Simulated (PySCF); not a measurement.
# Computed properties of B(H)3(PH3) (BH6P), SMILES B.P (of its parts, which are bonded in the computed structure), neutral, multiplicity 1

B(H)3(PH3) (BH6P), SMILES B.P (of its parts, which are bonded in the computed structure), neutral, multiplicity 1. Geometry: B3LYP-D3(BJ)/def2-TZVP. The isomer is the one that the SMILES or the coordinates give; other isomers of the formula were not compared. The values are those of a single conformer. All values are computed for the isolated molecule unless a solvent is named; none is compared with measurement here.

**Structure.** The optimised structure has C3v symmetry. All 18 harmonic modes at B3LYP-D3(BJ)/def2-TZVP (PySCF) are real, so it is a minimum.

**Vibrations.** The strongest infrared lines (harmonic, unscaled, degenerate partners summed) lie at 2528 cm⁻¹ (244 km/mol, H 89 %, B 10 %), 1029 cm⁻¹ (208 km/mol, H 90 %), 2448 cm⁻¹ (47 km/mol, H 99 %). The softest mode is at 241 cm⁻¹ and the zero-point energy is 35.5 kcal/mol.

**Electronic structure.** CAM-B3LYP/def2-TZVPD (PySCF) places the frontier levels at -10.04 and 0.37 eV, a gap of 10.41 eV, and gives a dipole moment of 4.09 D and a mean polarisability of 47.3 bohr³. PBE/def2-TZVPD (PySCF) at the same geometry gives -7.30 and -0.85 eV, so its gap is 3.96 eV narrower. An orbital gap is neither the optical nor the fundamental gap.

**Excitations.** TDA-PBE0/def2-SVPD (PySCF) has S1 at 7.56 eV (164 nm, f = 0.007, weak); the most intense of the 10 singlets computed lies at 8.13 eV (f = 0.16). Strengths of degenerate partners are summed. T1 (TDA) is at 7.25 eV, 0.31 eV under S1. TDA-PBE/def2-SVPD (PySCF) puts S1 at 6.67 eV. No vertical singlet excitation falls in the visible range (under 3.1 eV).

**NMR.** GIAO shifts at PBE0/pcSseg-2 (PySCF) (non-relativistic, atoms alike by connectivity averaged): ¹H from 1.0 to 4.3 ppm against TMS; ¹¹B at -63.1 ppm against BF3.
